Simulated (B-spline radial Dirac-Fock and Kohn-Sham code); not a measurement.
## Kohn-Sham estimates against Dirac-Fock for the levels of Fm⁹⁺

System: the Fm⁹⁺ ion, 1s2 2s2 2p6 3s2 3p6 3d10 4s2 4p6 4d10 4f14 5s2 5p6 5d10 5f5 6s2 6p6.

The density-functional columns are spherical, spin-unpolarised Dirac-Kohn-Sham results without Breit or QED terms: −ε is minus the orbital energy of the initial state and ΔSCF the difference of two total energies. The reference in the last column comes from Dirac-Fock energy differences between relaxed states, corrected for Breit and QED terms. All numbers are from a B-spline atomic structure program, in eV; a selection of levels is shown. The Kohn-Sham columns are given as differences from the reference. For the 1s level of heavy atoms much of the gap between ΔSCF and the reference is the Breit and QED part, -991.6 eV here; for other levels the error of the functional can be larger.

```tsv
level	LDA −ε − DF	LDA ΔSCF − DF	Dirac-Fock
K	+104.0	+998.2	142090.8
L1	-189.5	-11.2	27759.5
L2	-97.7	+138.2	26815.4
L3	-163.2	+9.6	21041.6
M1	-132.2	-75.1	7392.9
M2	-102.9	-40.7	6963.0
M3	-107.5	-55.5	5593.1
M4	-81.3	-19.0	4932.1
M5	-85.4	-26.3	4672.0
N1	-82.2	-54.8	2135.2
N2	-69.8	-42.2	1935.7
N3	-68.2	-43.4	1560.2
N4	-52.1	-27.0	1247.3
N5	-51.9	-27.4	1180.6
N6	-29.4	-3.5	766.8
N7	-29.9	-4.4	748.9
O1	-35.1	-19.6	628.7
O2	-28.3	-13.1	543.7
O3	-29.6	-15.7	445.8
O4	-16.8	-3.6	317.1
O5	-16.9	-4.0	302.0
O6,7	-8.8	+2.4	159.9
P1	-12.3	-2.8	209.0
P2	-7.1	+1.9	176.4
P3	-6.5	+1.6	152.7
```

Values without a named source are computed, but for edge energies of neutral atoms, which are taken from tables.
